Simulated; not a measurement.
Two members of one family (Series SnEt3X), computed with an electronic-structure code in the gas phase; def2 core potentials for Sn, no spin–orbit coupling. Binding counts from free atoms in the multiplicity of their measured ground term, without zero-point energy. A dash marks a value that wasn't run or was left out as unsound. The structures are stationary points that may keep the symmetry of their start.

First: SnEt3(NHMe) (singlet, charge 0, r2SCAN-D4/def2-SVP geometry).

```xyz
28

Sn    0.052    0.012   -0.038
C    -1.999    0.522   -0.532
C    -2.944    0.242    0.635
H    -2.295   -0.037   -1.437
H    -2.017    1.592   -0.810
H    -3.984    0.536    0.405
H    -2.961   -0.829    0.895
H    -2.637    0.788    1.542
C     1.426    0.319   -1.708
C     1.404    1.756   -2.224
H     1.157   -0.396   -2.505
H     2.434    0.036   -1.360
H     2.123    1.913   -3.047
H     0.409    2.038   -2.608
H     1.659    2.476   -1.429
C     0.185   -1.997    0.774
C    -0.343   -3.067   -0.179
H    -0.383   -1.988    1.721
H     1.237   -2.191    1.042
H    -0.285   -4.078    0.262
H    -1.399   -2.894   -0.447
H     0.228   -3.097   -1.123
N     0.483    1.276    1.535
C     1.788    1.230    2.168
H     0.194    2.237    1.359
H     1.787    1.786    3.124
H     2.046    0.187    2.421
H     2.636    1.629    1.565
```

```
              level  HOMO (eV)  LUMO (eV)  gap (eV)  vertical triplet (eV)  binding per atom (eV)
    PBE-D4/def2-SVP      -4.42      -0.01      4.42                      –                   3.96
revPBE-D4/def2-TZVP      -4.59      -0.30      4.29                      –                   3.85
r2SCAN-D4/def2-TZVP      -4.89       0.01      4.90                   4.54                   3.87
   PBE0-D4/def2-SVP      -5.81       0.89      6.70                      –                   3.91
  PBE0-D4/def2-TZVP      -5.96       0.43      6.39                   4.70                   3.89
```

Second: SnEt3(NMe2) (singlet, charge 0, r2SCAN-D4/def2-SVP geometry).

```xyz
31

Sn    0.185    0.211    0.199
C     0.713   -0.243    2.256
C    -0.274   -1.218    2.893
H     0.759    0.709    2.813
H     1.740   -0.650    2.261
H     0.014   -1.481    3.926
H    -1.292   -0.795    2.938
H    -0.343   -2.155    2.316
C     1.653    1.489   -0.793
C     1.230    1.898   -2.202
H     2.608    0.938   -0.807
H     1.812    2.373   -0.151
H     1.983    2.543   -2.689
H     1.086    1.021   -2.856
H     0.280    2.458   -2.200
C    -1.809    1.061    0.068
C    -1.984    2.287    0.963
H    -2.516    0.260    0.343
H    -2.012    1.311   -0.987
H    -3.005    2.705    0.895
H    -1.805    2.050    2.025
H    -1.289    3.099    0.692
N     0.046   -1.651   -0.693
C    -0.717   -1.802   -1.908
C     1.198   -2.517   -0.651
H    -0.141   -1.584   -2.840
H    -1.601   -1.143   -1.906
H    -1.090   -2.843   -2.012
H     1.735   -2.411    0.307
H     0.896   -3.582   -0.733
H     1.937   -2.336   -1.468
```

**Question.** What does the change do? Estimate second minus first.

**Answer.** 
```tsv
level	Δ HOMO (eV)	Δ LUMO (eV)	Δ gap (eV)	Δ vertical triplet (eV)	Δ binding per atom (eV)
PBE-D4/def2-SVP	0.30	-0.03	-0.33	–	0.04
revPBE-D4/def2-TZVP	0.36	-0.01	-0.36	–	0.03
r2SCAN-D4/def2-TZVP	0.39	-0.03	-0.42	-0.16	0.03
PBE0-D4/def2-SVP	0.37	-0.03	-0.40	–	0.04
PBE0-D4/def2-TZVP	0.41	-0.03	-0.44	-0.16	0.03
```

Wall-clock times with 28 to 31 atoms in the input: PBE-D4/def2-SVP single point (2 runs), 4.2 to 9.5 s each on 2 to 4 threads, plus one NVIDIA H100 GPU for one of the runs; PBE0-D4/def2-SVP single point (2 runs), 3 to 14 s each on 2 to 4 threads, plus one NVIDIA H100 GPU for one of the runs; r2SCAN-D4/def2-TZVP single point (4 runs), 4 to 66 s each on 2 to 4 threads, plus one NVIDIA H100 GPU for 2 of the runs; revPBE-D4/def2-TZVP single point (3 runs), 2.5 to 36 s each on 2 to 4 threads, plus one NVIDIA H100 GPU for one of the runs; PBE0-D4/def2-TZVP single point (6 runs), 2.3 to 95 s each on 2 to 4 threads, plus one NVIDIA H100 GPU for 3 of the runs; r2SCAN-D4/def2-SVP relaxation (2 runs), 15 to 99 s each on 2 to 4 threads, plus one NVIDIA H100 GPU for one of the runs. They ran on 2 to 4 threads of AMD EPYC 7R13 or Intel Xeon at 2.5 GHz, plus one NVIDIA H100 GPU for 9 of the runs. The times give a sense of scale, and aren't a controlled comparison. The hosts and some GPUs were shared with other jobs. The program was a development build.
